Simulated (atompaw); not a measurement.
What one change does to a pseudopotential (americium (Am), PAW (atompaw))

americium (Am), PAW, made with atompaw 4.2.0.5 (LDA (PW92), scalar-relativistic). Core [Xe] 4f14 5d10, reference 5f7 6s2 6p6 6d0 7s0.5 7p0 (charge +1.5). Waves: 6s (bound); 7s (bound); 6p (bound); 7p (bound, empty); 6d (bound, empty); 6d channel at 0.45 Ry; 5f (bound); 5f channel at 0.95 Ry. Local part: troulliermartins scheme with l = 4 at -0.5 Ry, radius 2.70 bohr. Core correction: smooth core density matched at 1.65 bohr. Augmentation charge: sinc compensation charge, radius 3.00 bohr; PAW radius 3.00 bohr; waves and projectors: bloechl.

All-electron outer shells of the reference configuration (LDA (PW92), scalar-relativistic, ld1.x):

```csv
shell,level (eV),outermost node (bohr),outermost maximum (bohr)
5p,-242.59,0.39,0.67
5d,-121.06,0.41,0.75
6s,-61.06,0.73,1.26
6p,-32.99,0.83,1.52
5f,-12.57,0.41,0.96
7s,-12.14,1.65,3.15
6d,-10.13,1.00,2.30
7p,-7.51,2.09,4.19
```

Change: reference 5f7 6s2 6p6 6d0 7s1.75 7p0.

Cutoffs: the cutoffs (Ry, on a coarse ladder) from which the occupation-weighted sum of valence levels, in a spherical-Bessel basis at the reference potential, stays within 10 and 1 mRy of its value at 400 Ry; they do not see the model core or the augmentation charge, which bear on the density cutoff.

**Question.** What does the change do?

**Answer.** The potential gets softer (35 Ry and 40 Ry → 30 Ry and 40 Ry); the range in which the d phases agree narrows (upper end 2.5 → 1.0); neither file shows a bound ghost.

```tsv
quantity	base	changed
cutoff, loose	35 Ry	30 Ry
cutoff, tight	40 Ry	40 Ry
bound ghosts	none	none
s: phases at 3.01 bohr within 0.05 rad from the reference energy up to (Ry; the scan ends near 5)	1.5	2.1
p: phases at 3.01 bohr within 0.05 rad from the reference energy up to (Ry; the scan ends near 5)	3.4	4.0
d: phases at 3.01 bohr within 0.05 rad from the reference energy up to (Ry; the scan ends near 5)	2.5	1.0
f: phases at 3.01 bohr within 0.05 rad from the reference energy up to (Ry; the scan ends near 5)	4.5	4.9
lowest overlap eigenvalue by channel	s 0.42, p 0.62, d 0.70, f 1.00	s 0.43, p 0.63, d 0.02, f 1.00
```

 The cutoffs see the waves, projectors and local potential, not the compensation charge or the core.

Run times: of two timed runs behind this, the shorter took 9.4 s of wall time and the longer 10 s, on one thread (processor not recorded).
